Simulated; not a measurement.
```yaml
crystal:
  periodic: [false, false, false]
  atoms:
    - {symbol: C, position_ang: [-1.076611, 0.530382, 2.891436]}
    - {symbol: C, position_ang: [-0.865999, 0.365496, 1.789002]}
    - {symbol: Sn, position_ang: [-0.547377, -0.150109, -0.244046]}
    - {symbol: F, position_ang: [-2.274862, -0.537522, -0.969369]}
    - {symbol: C, position_ang: [0.142864, 1.469606, -1.247307]}
    - {symbol: C, position_ang: [0.605879, 2.425272, -1.878552]}
    - {symbol: C, position_ang: [0.703799, -1.801936, -0.507656]}
    - {symbol: C, position_ang: [1.407212, -2.754540, -0.645507]}
    - {symbol: H, position_ang: [-1.226445, 0.739502, 3.945728]}
    - {symbol: H, position_ang: [1.000183, 3.327563, -2.409413]}
    - {symbol: H, position_ang: [1.939627, -3.606118, -0.669940]}
basis:
  gaussian: {orbitals: STO-3G}
magnetization: {spin_polarized: true, initial_magnetization: 8}
hamiltonian: {xc: {name: HSE06}}
accuracy: high
output: {forces: true}
```

```sh
$ dft run in.yaml --threads 4 --pin off --events-out ev --progress --plain --max-ram 11315MiB
```

Shortened log:

```
Functional definition: HSE06
1321 factors; integrals over basis functions are off by at most 4.6e-9 eV
101 factors; integrals over basis functions are off by at most 6.3e-10 eV
mean field evaluation 1: about -171108.2301 eV, gradient 5.4e1 eV
mean field evaluation 2: about -171002.8024 eV, gradient 1.0e2 eV
mean field evaluation 4: about -171081.6591 eV, gradient 6.0e1 eV
mean field evaluation 8: about -171148.0618 eV, gradient 2.4e0 eV
mean field evaluation 16: about -171148.2924 eV, gradient 4.7e-2 eV
mean field evaluation 32: about -171149.2454 eV, gradient 8.9e-9 eV
mean field -171149.24540602 eV, -6289.6187595459 hartree, gradient 1.9e-8 eV, S^2 20.051305; 0 other end points of the search recorded, 0 dependent functions left out
reference -171149.24540918 eV, -6289.6187596624 hartree; 53, 45 occupied and 12, 20 virtual orbitals, 1321 factors
Total energy: -171149.24540918 eV, -6289.6187596624 hartree
Atom 0 at    -1.076611     0.530382     2.891436 Å, force    -1.881128     1.975217    11.223328 eV/Å
Atom 1 at    -0.865999     0.365496     1.789002 Å, force     2.097691    -2.288108   -12.159022 eV/Å
Atom 2 at    -0.547377    -0.150109    -0.244046 Å, force     2.370508    -0.109325     0.278443 eV/Å
Atom 3 at    -2.274862    -0.537522    -0.969369 Å, force    -0.265235    -0.103653    -0.090994 eV/Å
Atom 4 at     0.142864     1.469606    -1.247307 Å, force   -11.149456   -22.237288    15.030711 eV/Å
Atom 5 at     0.605879     2.425272    -1.878552 Å, force    11.173908    22.262441   -15.276005 eV/Å
Atom 6 at     0.703799    -1.801936    -0.507656 Å, force   -21.997237    29.507857     4.410861 eV/Å
Atom 7 at     1.407212    -2.754540    -0.645507 Å, force    18.955125   -24.116863    -4.691867 eV/Å
Atom 8 at    -1.226445     0.739502     3.945728 Å, force    -0.048783    -0.156713    -0.379622 eV/Å
Atom 9 at     1.000183     3.327563    -2.409413 Å, force    -0.769982    -1.418036     1.151096 eV/Å
Atom 10 at     1.939627    -3.606118    -0.669940 Å, force     1.514589    -3.315528     0.503071 eV/Å
Dipole moment:     0.305973    -0.037624    -0.198822 e Å
```

Question: What is wrong with this run?

Answer: The spin is set far too high for this molecule. Self-consistency was reached. The result belongs to that input, not to the molecule as meant.

HSE06 is defined as in plane-wave codes.
